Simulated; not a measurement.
Bk42+, configuration [Kr] 4d10 4f9.

Calculated with a radial shooting solver on a logarithmic mesh with Libxc functionals: scalar-relativistic Kohn-Sham, PBE, spin-unpolarised, spherical densities, point nucleus.

Energy parts (hartree):
part                       energy
total                 -31057.9933
kinetic                37705.7597
electron-nucleus      -76163.2515
Hartree                 7851.9887
exchange-correlation    -452.4902

Orbitals (lengths in bohr, moments of r in powers of bohr; <r^-3> diverges for s and p1/2):
| orbital | occ. | eigenvalue (hartree) | <1/r> | <r^4> | <r^-3> |
|---|---|---|---|---|---|
| 1s | 2 | -4926.022 | 136.2 | 1.460e-07 | - |
| 2s | 2 | -989.3266 | 32.09 | 0.00001945 | - |
| 2p | 6 | -815.7295 | 25.87 | 0.00001883 | 59820 |
| 3s | 2 | -298.0879 | 11.79 | 0.0006753 | - |
| 3p | 6 | -250.4231 | 10.07 | 0.0008383 | 14950 |
| 3d | 10 | -213.0095 | 9.276 | 0.0006465 | 1577 |
| 4s | 2 | -118.5233 | 5.314 | 0.01193 | - |
| 4p | 6 | -102.3627 | 4.648 | 0.01619 | 4393 |
| 4d | 10 | -87.80390 | 4.254 | 0.01826 | 441.8 |
| 4f | 9 | -73.54112 | 3.967 | 0.01545 | 106.4 |

The highest occupied level is 4f at -2001.2 eV. Summed over all electrons, <r^2> = 3.214 bohr^2, which gives a Langevin (diamagnetic) susceptibility term of -2.55 x 10^-6 cm^3/mol. For comparison, the ionisation energy in NIST's Atomic Spectra Database is 1970 eV (theoretical). In exact Kohn-Sham theory the highest level is minus the ionisation energy, but local and semilocal functionals leave it too shallow, through self-interaction and a potential that decays too fast; potentials with the right tail come closer. The density falls to 0.001 e/bohr^3 at r = 0.95 bohr.

Beside tabulated values, note that spin-unpolarised runs miss the spin-polarisation part of the exchange energy of open shells, and scalar-relativistic runs lack spin-orbit coupling.

Run time: the calculation behind this took 0.12 s on one thread (processor not recorded).
